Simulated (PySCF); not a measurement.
An unknown gives this computed stick spectrum. The calculation used TDDFT wB97X-D/def2-SVPD, vertical, gas phase, core orbitals frozen in the response (PySCF 2.14.0, density-fitted response routines). Geometries: GFN2-xTB, one conformer each.

```csv
state,ν̃ (cm⁻¹),f,"main configurations (H = HOMO, L = LUMO)"
S1,51260,0.057,"H-2→L (56%), H→L (26%), H-1→L (13%)"
S2,52360,0.185,"H→L (68%), H-2→L (15%), H-1→L (11%)"
S3,54990,0.011,H→L+1 (77%)
S4,56450,0.014,"H-1→L (69%), H-2→L (25%)"
S5,57260,0.015,H-3→L (91%)
S6,59150,0.0014,"H→L+3 (52%), H→L+1 (10%), H→L+5 (10%)"
S7,60490,0.0008,"H-3→L+1 (40%), H-2→L+1 (22%), H-1→L+1 (16%)"
S8,60860,0.0003,"H-3→L+1 (38%), H-2→L+1 (38%), H-1→L+1 (10%)"
```

Triplets computed (Tamm–Dancoff): 4.19, 6.03, 6.53 eV.

Orbital energies (eV): HOMO-3 -10.52, HOMO-2 -10.33, HOMO-1 -10.11, HOMO -9.47, LUMO 1.08, LUMO+1 1.65, LUMO+2 2.17.

Question: Which structure fits? All have the formula C4H7ClO2Si.
A. `CO[C@@H]1C=C(Cl)[SiH2]O1`
B. `CO[SiH2]CC(Cl)=C=O`
C. `CO/C([SiH3])=C\C(=O)Cl`

Answer: A. Its S1, at 6.36 eV, is the highest among the candidates; the nearest of the others has S1 at 4.54 eV. S1 is HOMO-2→LUMO (56%), HOMO→LUMO (26%), HOMO-1→LUMO (13%). Löwdin shares by element: HOMO carbon 56% or more, chlorine 32%; LUMO carbon 63% or more, chlorine 9%, silicon 7% (atoms not listed hold the other 21%). At the same level the other candidates give, for their lowest levels:
- `CO[SiH2]CC(Cl)=C=O`: 2.72 eV (f 0.000); 5.92 eV (f 0.001); 6.28 eV (f 0.001); 6.48 eV (f 0.001); 6.78 eV (f 0.018); T1 2.33 eV; HOMO -8.42, LUMO -0.15 eV
- `CO/C([SiH3])=C\C(=O)Cl`: 4.54 eV (f 0.000); 5.10 eV (f 0.438); 5.73 eV (f 0.003); 6.36 eV (f 0.015); 6.38 eV (f 0.001); T1 3.32 eV; HOMO -9.52, LUMO -0.46 eV

Shape of the structure used: `[CH3:1][O:2][C@@H:3]1[CH:4]=[C:5]([Cl:6])[SiH2:7][O:8]1`: C1–O2–C3–C4 -175°.

Cost: 3 timed runs behind this (TDDFT wB97X-D/def2-SVPD; inputs of 15 atoms) took 54 s to 2 min of wall time each, on one thread of Arm Neoverse N1 or Arm Neoverse V1. The hosts were shared, so the times are rough.
